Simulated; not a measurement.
Isolated molecules relaxed with PBE0-D4/def2-TZVP; ΔE leaves out vibrations. CBS: MP2 limit from def2 TZ/QZ plus the TZ coupled-cluster correction, frozen cores. This one scheme is used for every species. Functionals use def2-TZVPP. For Ge outer-core shells are correlated without core-valence functions, which leaves a few kJ/mol of doubt a bond. Scalar relativity is left out up to krypton. Each species was taken in one conformer, which may not be the lowest.

`C[B](F)[GeH3]` + `[F][AlH2]` → `C[B]([GeH3])[AlH][F]` + H–F  (formal exchange of groups at a B–F bond)

`C[B](F)[GeH3]`:

```xyz
10

C     0.121   -1.138   -1.146
B    -0.026    0.329   -0.650
F    -0.107    1.312   -1.541
Ge   -0.102    0.893    1.360
H    -0.681   -1.757   -0.729
H     0.120   -1.234   -2.234
H     1.048   -1.569   -0.750
H     1.046    1.859    1.706
H     0.003   -0.318    2.305
H    -1.421    1.622    1.678
```

`[F][AlH2]`:

```xyz
4

F    -0.058   -0.364   -1.551
Al    0.002    0.013    0.054
H    -1.072   -0.664    0.987
H     1.128    1.015    0.511
```

`C[B]([GeH3])[AlH][F]`:

```xyz
12

C    -0.183   -1.684   -0.380
B     0.110   -0.172   -0.156
Ge   -0.860    0.773    1.416
Al    1.346    1.037   -1.392
F     2.912    1.277   -0.902
H    -0.525   -2.241    0.496
H    -1.057   -1.642   -1.059
H     0.576   -2.260   -0.913
H    -2.064   -0.017    1.972
H    -1.342    2.197    1.073
H     0.163    0.927    2.564
H     0.923    1.804   -2.717
```

H–F:

```xyz
2

F     0.051   -0.235   -0.392
H    -0.051    0.235    0.392
```

```tsv
level	ΔE (kJ/mol)
BHLYP-D4	180.4
ωB97X-V	177.5
ωB97M-V	180.2
CCSD(T)/def2-SVP	189.6
```

Problem. What does CCSD(T)/CBS give? (An estimate is asked.)

Solution. Computed: +165.1 kJ/mol. The listed levels differ from it by 15.3, 12.4, 15.1, 24.5 kJ/mol.

Largest T1 diagnostic among the species: 0.013.

In def2-TZVPP, CCSD(T) changes the Hartree–Fock value by −26.7 kJ/mol (the triples alone add −2.5 kJ/mol) and MP2 changes it by −24.7 kJ/mol. Leaving LDA and LC-ωPBE aside and taking each functional with its dispersion term where it has one, the values, not all of them listed here, spread over 31.2 kJ/mol, from revPBE-D4 to B97M-V. LDA lies +4.5 kJ/mol from PBE without D4. The D4 term adds −7.6 kJ/mol with B3LYP and −4.4 kJ/mol with PBE0; it sums over pairs of atoms, weighted by their polarisabilities, and B3LYP, whose exchange is more repulsive, gets the larger term.

B3LYP here is the variant with VWN-RPA as its local correlation; programs differ in this.

CCSD(T)/CBS has its own doubt, a few kJ/mol and more with outer-core shells, so smaller differences from it don't rank the levels.

Wall-clock times of runs on species here (2 to 12 atoms): revPBE-D4/def2-TZVPP single point (4 runs), 0.15 to 3.4 s each on 2 to 4 threads; PBE0-D4/def2-TZVPP single point (4 runs), 0.15 to 6 s each on 2 to 4 threads; CCSD(T)/def2-SVP single point (4 runs), 0.15 to 15 s each on 2 to 4 threads; LC-wPBE/def2-TZVPP single point (2 runs), 0.4 to 4.4 s each on 4 threads; PBE0-D4/def2-TZVP relaxation (4 runs), 0.76 to 54 s each on 2 to 4 threads; PBE0-D4/def2-TZVP vibrational analysis (4 runs), 1.2 s to 4.2 min each on 2 to 4 threads. They ran on various AMD EPYC and Arm Neoverse processors (where recorded). Some hosts were shared, and the program was a development build.
